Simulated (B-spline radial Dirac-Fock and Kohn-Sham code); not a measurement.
Auger decay of the M4 hole in Sg²⁺

System: Sg²⁺ in the configuration 1s2 2s2 2p6 3s2 3p6 3d10 4s2 4p6 4d10 4f14 5s2 5p6 5d10 5f14 6s2 6p6 6d3 7s1 (predicted ground configuration).

Input of the calculation (task.json; shells as n, l, electrons):

```json
{"items": [{
  "Z": 106,
  "q": 2,
  "cfg": [[1, 0, 2], [2, 0, 2], [2, 1, 6], [3, 0, 2], [3, 1, 6], [3, 2, 10], [4, 0, 2], [4, 1, 6], [4, 2, 10], [4, 3, 14], [5, 0, 2], [5, 1, 6], [5, 2, 10], [5, 3, 14], [6, 0, 2], [6, 1, 6], [6, 2, 3], [7, 0, 1]],
  "A": 269,
  "rrms": 5.9666,
  "do": ["binding", "quiet", "decay"],
  "holes": ["K", "L1", "L2", "L3", "M1", "M2", "M3", "M4", "M5", "N1", "N2", "N3", "N4", "N5", "N6", "N7"]
}]}
```

Command: `python xray_run.py task.json out`

Level of theory: one-electron (LDA, Dirac) transition rates at Dirac-Fock energies; a radial B-spline solver. Kinetic energies are configuration averages from the vacuum level; the two-hole energies are estimated from single-hole states.

| transition | kinetic energy (eV) | width (meV) | share (%) |
| --- | --- | --- | --- |
| M4-M5O4 | 72.02 | 226 | 4.3 |
| M4-M5O6 | 264.0 | 298 | 5.7 |
| M4-N1N4 | 1781.4 | 132 | 2.5 |
| M4-N2N4 | 2011.9 | 118 | 2.2 |
| M4-N1N6 | 2330.0 | 96.8 | 1.8 |
| M4-N3N4 | 2539.6 | 209 | 4.0 |
| M4-N2N6 | 2557.1 | 94.9 | 1.8 |
| M4-N4N4 | 2888.3 | 200 | 3.8 |
| M4-N4N5 | 2978.8 | 381 | 7.3 |
| M4-N4N6 | 3442.2 | 251 | 4.8 |
| M4-N4N7 | 3463.5 | 290 | 5.5 |
| M4-N5N6 | 3529.6 | 312 | 5.9 |
| M4-N6N6 | 3989.3 | 309 | 5.9 |
| M4-N6N7 | 4013.3 | 874 | 16.6 |
| M4-N6O7 | 4774.5 | 119 | 2.3 |
| M4-N7O6 | 4795.8 | 92.1 | 1.8 |

The listed channels hold 76 % of the non-radiative rate. Summed by principal shells, of 5.26 eV in all: MNN 65.6 %, MNO 20.2 %, MMO 11.2 %, MOO 1.6 %, MNP 0.9 %, MMP 0.3 %.
